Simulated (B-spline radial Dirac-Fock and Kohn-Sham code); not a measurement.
Energy-loss ionisation edge M4 of Db

System: atomic dubnium, configuration 1s2 2s2 2p6 3s2 3p6 3d10 4s2 4p6 4d10 4f14 5s2 5p6 5d10 5f14 6s2 6p6 6d3 7s2 (predicted ground configuration). Method: the first Born approximation with generalised oscillator strengths from a Dirac-Hartree-Slater potential (longitudinal and transverse terms; continuum final states only, so no white lines or fine structure). Computed with an atomic code on a B-spline grid. The edge is taken at 5489.2 eV (orbital energy of the model).

The run's input, task.json:

```json
{"items": [{
  "Z": 105,
  "q": 0,
  "cfg": [[1, 0, 2], [2, 0, 2], [2, 1, 6], [3, 0, 2], [3, 1, 6], [3, 2, 10], [4, 0, 2], [4, 1, 6], [4, 2, 10], [4, 3, 14], [5, 0, 2], [5, 1, 6], [5, 2, 10], [5, 3, 14], [6, 0, 2], [6, 1, 6], [6, 2, 3], [7, 0, 2]],
  "A": 268,
  "rrms": 5.9599,
  "do": "eels",
  "beams": [[60, 5], [60, 20], [80, 5], [80, 10], [100, 5], [100, 50], [100, 100], [120, 5], [120, 50], [200, 10], [200, 20], [200, 50], [200, 100], [300, 50]]
}]}
```

Command: `python xray2_run.py task.json out`

Generalised oscillator strength df/dE of the whole subshell in 10⁻³ per eV, against momentum transfer:

```
q (1/a₀)  1 eV above  50 eV above  100 eV above  125 eV above
  0.0400      0.0454        0.961         0.997         0.994
  0.0695      0.0454        0.961         0.997         0.994
   0.121      0.0454        0.961         0.997         0.994
   0.210      0.0454        0.961         0.997         0.994
   0.365      0.0455        0.961         0.997         0.994
   0.634      0.0457        0.960         0.996         0.993
    1.10      0.0463        0.957         0.994         0.991
    1.91      0.0480        0.949         0.987         0.985
    3.33      0.0531        0.925         0.965         0.966
    5.78      0.0665        0.851         0.896         0.902
    10.0      0.0908        0.645         0.687         0.697
    17.5      0.0771        0.263         0.279         0.284
    30.3      0.0190       0.0391        0.0410        0.0417
```

As q goes to zero the values tend to the optical oscillator strength. At 125 eV above the edge the largest value on this grid is at q = 0.0400 per a₀; a free electron at rest would take up the loss of 5614 eV at q = 20.3 per a₀, where the Bethe ridge forms once the loss is well above the edge energy.
